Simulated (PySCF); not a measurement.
## A survey of 29Si NMR shifts

[PySCF 2.14.0 with density-fitted response routines: structure optimised with GFN2-xTB; NMR shieldings at PBE0/pcSseg-1/GIAO; averaged over atoms made equivalent by symmetry, fast rotation or ring inversion; in vacuum; one computed conformer; non-relativistic Hamiltonian]

Shieldings were converted by a linear fit to measured shifts: 29Si (scatter 8.9 ppm rms, 25.8 ppm with the 6 outliers that the fit left out vs TMS, solution or neat liquid). A few per cent of atoms miss by over 2 rms, more outside the fitted compound classes.

Question: Give the 29Si shifts of `[SiH3]N[Si@@H]([SiH3])[SiH2]P`, `CC#C[Si@H](P)[SiH](C)C`, `CC[Si@H](C[SiH3])[SiH2]F`, `NCC[SiH2]F`, `COC[Si]([SiH3])([SiH3])CF`, `C[SiH2][Si@@H](P)C(F)(F)F`, `O[SiH2]/C(=C\F)CCF`, `O[Si]1(O[SiH3])SC=CS1`, `CC[Si@H](P)[Si](F)(F)F`.

Answer: 
```
                                                  compound                                            environment  δ (ppm)
          [SiH3:1][NH:2][Si@@H:3]([SiH3:4])[SiH2:5][PH2:6]                      Si3: silicon bonded to N, 2 Si, H    -44.9
          [SiH3:1][NH:2][Si@@H:3]([SiH3:4])[SiH2:5][PH2:6]                          Si1: silicon bonded to N, 3 H    -50.8
          [SiH3:1][NH:2][Si@@H:3]([SiH3:4])[SiH2:5][PH2:6]                      Si5: silicon bonded to P, Si, 2 H    -85.7
          [SiH3:1][NH:2][Si@@H:3]([SiH3:4])[SiH2:5][PH2:6]                         Si4: silicon bonded to Si, 3 H   -102.2
[CH3:1][C:2]#[C:3][Si@H:4]([PH2:5])[SiH:6]([CH3:7])[CH3:8]                      Si6: silicon bonded to 2 C, Si, H    -42.2
[CH3:1][C:2]#[C:3][Si@H:4]([PH2:5])[SiH:6]([CH3:7])[CH3:8]                     Si4: silicon bonded to C, P, Si, H    -69.7
      [CH3:1][CH2:2][Si@H:3]([CH2:4][SiH3:5])[SiH2:6][F:7]                      Si6: silicon bonded to F, Si, 2 H     -1.7
      [CH3:1][CH2:2][Si@H:3]([CH2:4][SiH3:5])[SiH2:6][F:7]                      Si3: silicon bonded to 2 C, Si, H    -41.8
      [CH3:1][CH2:2][Si@H:3]([CH2:4][SiH3:5])[SiH2:6][F:7]                          Si5: silicon bonded to C, 3 H    -67.1
                                                NCC[SiH2]F                            silicon bonded to C, F, 2 H      6.7
 [CH3:1][O:2][CH2:3][Si:4]([SiH3:5])([SiH3:6])[CH2:7][F:8]                       Si4: silicon bonded to 2 C, 2 Si    -44.5
 [CH3:1][O:2][CH2:3][Si:4]([SiH3:5])([SiH3:6])[CH2:7][F:8]                  Si5/6: silicon bonded to Si, 3 H (×2)    -99.0
 [CH3:1][SiH2:2][Si@@H:3]([PH2:4])[C:5]([F:6])([F:7])[F:8]                     Si3: silicon bonded to C, P, Si, H    -43.4
 [CH3:1][SiH2:2][Si@@H:3]([PH2:4])[C:5]([F:6])([F:7])[F:8]                      Si2: silicon bonded to C, Si, 2 H    -64.9
                                        O[SiH2]/C(=C\F)CCF                            silicon bonded to C, O, 2 H    -36.5
      [OH:1][Si:2]1([O:3][SiH3:4])[S:5][CH:6]=[CH:7][S:8]1  Si2: silicon bonded to 2 O, 2 S, in a 5-membered ring     -8.9
      [OH:1][Si:2]1([O:3][SiH3:4])[S:5][CH:6]=[CH:7][S:8]1                          Si4: silicon bonded to O, 3 H    -38.9
  [CH3:1][CH2:2][Si@H:3]([PH2:4])[Si:5]([F:6])([F:7])[F:8]                         Si5: silicon bonded to 3 F, Si    -42.2
  [CH3:1][CH2:2][Si@H:3]([PH2:4])[Si:5]([F:6])([F:7])[F:8]                     Si3: silicon bonded to C, P, Si, H    -56.1
```

Cost: 9 timed runs behind this (PBE0/pcSseg-1 NMR shielding; inputs of 13 to 21 atoms) took 14 s to 2.1 min of wall time each (median 60 s), on one thread of various AMD EPYC, Arm Neoverse and Intel Xeon processors. The hosts were shared, so the times are rough.
